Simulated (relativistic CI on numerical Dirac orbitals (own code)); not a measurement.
Computed by Dirac-Coulomb-Breit CI, separate exchange-only KLI orbitals for each configuration, model QED (radiative potential, 1s self-energy scaled to tabulated hydrogen-like ionisation energies), unscaled Slater integrals (own radial code, finite nucleus).

Configuration list (outside the closed core [Ar]): 3d10 4s, 3d10 4p, 3d10 4d, 3d10 4f, 3d10 5s, 3d10 5p, 3d10 5d, 3d10 5f, 3d10 5g, 3d9 4s2, 3d9 4p2, 3d8 4s 4p2, 3d10 6s, 3d9 4p 4d, 3d10 6p, 3d9 4s 4p, 3d8 4s 4d2, 3d9 4p 4f, 3d10 6d, 3d10 6f, 3d9 4d2, 3d8 4s 4f2, 3d9 4d 4f, 3d9 4s 4d, 3d10 7s, 3d9 4f2, 3d9 4s 4f, 3d10 8s, 3d8 4s2 4p, 3d9 4s 5s, 3d8 4s2 4d, 3d8 4s2 4f, 3d9 4s 5p, 3d8 4s 4p 4d, 3d9 4s 5d, 3d9 4s 5f. Levels of other configurations are missing.

At this charge energies of transitions that change n are usually good to better than 1 %, and those within a shell (Δn = 0) to a few per cent.

Outline of the computed level scheme of Sg LXXVIII. Lowest level of each configuration: 3d10 4s 2S_1/2 at 0.00 eV; 3d10 4p 2P°_1/2 at 192.36 eV; 3d10 4d 2D_3/2 at 1165.53 eV; 3d10 4f 2F°_5/2 at 1568.98 eV; 3d10 5s 2S_1/2 at 2772.54 eV; 3d10 5p 2P°_1/2 at 2865.77 eV; 3d10 5d 2D_3/2 at 3332.52 eV; 3d10 5f 2F°_5/2 at 3520.08 eV; 3d9 4s2 2D_5/2 at 3576.85 eV.

Some strong electric-dipole decays among the lowest 16 levels: 3d10 5f 2F°_7/2 → 3d10 4d 2D_5/2 (9.8e+13 s⁻¹); 3d10 5f 2F°_5/2 → 3d10 4d 2D_3/2 (9.0e+13 s⁻¹); 3d10 5s 2S_1/2 → 3d10 4p 2P°_3/2 (6.7e+13 s⁻¹); 3d10 5d 2D_5/2 → 3d10 4p 2P°_3/2 (4.9e+13 s⁻¹); 3d10 5p 2P°_1/2 → 3d10 4s 2S_1/2 (4.5e+13 s⁻¹); 3d10 5p 2P°_1/2 → 3d10 4d 2D_3/2 (3.6e+13 s⁻¹); 3d10 5s 2S_1/2 → 3d10 4p 2P°_1/2 (2.0e+13 s⁻¹); 3d10 5p 2P°_3/2 → 3d10 4d 2D_5/2 (1.8e+13 s⁻¹).

LS names give the leading component of a level, which can be under half, so a name can repeat, a term be missing and a line seem to break the LS rules.

Time and hardware: the calculation behind this took 4.8 s on one thread (processor not recorded).
